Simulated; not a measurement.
Reactions of C₂H₇FSeSi, SMILES `C[Si](C)(F)[SeH]`.

Program: an electronic-structure code. Geometries: PBE0-D4/def2-TZVP. ΔE: electronic, gas phase. CBS: MP2 limit from def2 TZ/QZ plus the TZ coupled-cluster correction, frozen cores. Functionals use def2-TZVPP. def2 core potentials past Kr. For Br, I, Se, Sn outer-core shells are correlated without core-valence functions, which leaves a few kJ/mol of doubt a bond. Scalar relativity is left out up to krypton. Each species was taken in one conformer, which may not be the lowest. Close contacts that the SMILES don't draw, and that count in the energies: I···B 2.62 Å in `B[SiH](F)I`; Se···B 2.25 Å in `B[SiH](F)[SeH]`; Br···B 2.47 Å in `CBCBr`; Se···B 2.35 Å in `CBC[SeH]`.

| reaction | HF/CBS(def2) (kJ/mol) | PBE-D4 (kJ/mol) | ωB97M-V (kJ/mol) | ωB97X-V (kJ/mol) |
| --- | --- | --- | --- | --- |
| `C[Si](C)(F)[SeH]` + `C[O][SnH]([CH3])[NH2]` → `C[O][SnH]([CH3])[SeH]` + `C[Si](C)(N)F` | -103 | -88 | -93 | -90 |
| `C[Si](C)(F)[SeH]` + `B[SiH](F)I` → `B[SiH](F)[SeH]` + `C[Si](C)(F)I` | 4 | -22 | -16 | -16 |
| `C[Si](C)(F)[SeH]` + `CBCBr` → `C[Si](C)(F)Br` + `CBC[SeH]` | -56 | -67 | -67 | -64 |
| `C[Si](C)(F)[SeH]` + `C[CH2][AlH][Br]` → `C[CH2][AlH][SeH]` + `C[Si](C)(F)Br` | 3 | -3 | -1 | 0 |
| `C[Si](C)(F)[SeH]` + `BB(C)Cl` → `CB(Cl)[SeH]` + `B[Si](C)(C)F` | 21 | 12 | 17 | 15 |

Q: Give the CCSD(T)/CBS values in the same order. (An estimate is asked.)

A: the program gave: -92, -12, -66, -1, 12 kJ/mol.

Largest T1 diagnostic: 0.012, for `C[O][SnH]([CH3])[NH2]`.

Wall-clock times of runs on species here (7 to 14 atoms): PBE-D4/def2-TZVPP single point (15 runs), 1.4 to 4.3 s each on 2 to 4 threads, plus one NVIDIA H100 GPU for 3 of the runs; PBE0-D4/def2-TZVP vibrational analysis (8 runs), 74 s to 2.5 min each on 2 to 4 threads, plus one NVIDIA H100 GPU for one of the runs. They ran on various AMD EPYC, Arm Neoverse and Intel Xeon processors (where recorded). Some hosts and some GPUs were shared, so the times are rough. The program was a development build.
